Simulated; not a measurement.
Task: Valence configurations of the protactinium ion Pa+ (all share [Rn]). Method: Dirac Kohn-Sham, PBE, spin-unpolarised, spherical densities, point nucleus; open shells are shared between the two j in proportion to 2j + 1; computed with a radial shooting solver on a logarithmic mesh with Libxc functionals. Order these by energy: 5f1.5 7s2 7p0.5; 5f4; 5f2 7p2; 5f3 7s1; 5f2 6d2; 5f2 7s2; 5f1 7s2 7p1; 5f2.5 7s1.5; 5f2 6d1 7p1; 5f1 6d1 7s2.

Result: From the lowest, in eV above it: 5f2 7s2 0.000; 5f2.5 7s1.5 0.537; 5f3 7s1 1.711; 5f1 6d1 7s2 1.742; 5f1.5 7s2 7p0.5 2.320; 5f2 6d2 2.618; 5f2 6d1 7p1 4.999; 5f4 5.455; 5f1 7s2 7p1 5.762; 5f2 7p2 8.055. NIST lists [Rn] 5f2 7s2 as the ground configuration; this level of theory agrees among the configurations tried. The energies are those of spherical spin-averaged densities, not of single terms.

Cost: 10 timed runs behind this took 0.2 to 0.26 s of wall time each (median 0.22 s), on one thread (processor not recorded).
